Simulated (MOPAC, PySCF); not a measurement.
The metal is changed in MF3. Isolated molecules, 0 K electronic values unless said otherwise. Multiplicities are imposed; where one is given, others were not computed.

Quantity: adiabatic spin-state energy, in kJ/mol. Semi-empirical values (MOPAC) are differences of heats of formation.

Level 1: B3LYP/6-311+G** (LANL2DZ on Fe) // TPSS-D3(BJ)/def2-SVP (PySCF)
Level 2: BP86/6-31G* (LANL2DZ on Fe) // TPSS-D3(BJ)/def2-SVP (PySCF)
Level 3: PBE/6-31G* (LANL2DZ on Fe) // TPSS-D3(BJ)/def2-SVP (PySCF)
Level 4: PM6 // TPSS-D3(BJ)/def2-SVP (MOPAC)

```json
[
 {"species": "[Fe(F)3]: multiplicity 6 minus multiplicity 4", "level 2": "-10.57", "level 3": "-21.24", "level 4": "119.8"}
]
```

Q: What does level 1 give for each?

A: 
- [Fe(F)3]: multiplicity 6 minus multiplicity 4: -71.4
